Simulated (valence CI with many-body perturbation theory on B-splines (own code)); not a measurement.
The numbers below are computed, except where a source is named.
**Run record, Fr81+**

The program does CI of the valence electrons with many-body perturbation theory for a frozen closed Dirac-Fock core.

Command, and the settings that its task file holds:

```sh
python run_cv.py task.json out
```

```
atom Fr  Z=87  mass_number=223  rms_radius_fm=5.6951
core [He]
valence 2s2 3p2
avg = 1
basis = S
breit = 1
cap = 10000
capref = 1200
cscale = 1
de = 0.0
dress = 0
eps = 2e-08
extrap = 1
h = 0.27
hh = 1
l2 = 3
lcore = 6
maxit = 60
n2 = 5
natural = 1
nlev = 21
nno = [3, 3, 3, 2, 1]
nroot = 26
nsp = [3, 3, 2, 1, 0]
pt2 = 1
qed = 1
rpa = 1
s1 = 1
s2 = 1
s3 = 1
screen = 1
tol = 2e-05
whole = 1
```

What became of the run, and why?

It gave no result: the start configuration must fill the lowest shells above the core. The program said: "3p is not the lowest shell of its kind above the core".

Cost: the calculation behind this lasted 0.1 s of wall time on one thread of Intel Xeon 6975P-C (Granite Rapids). The host was shared, so the time is rough.
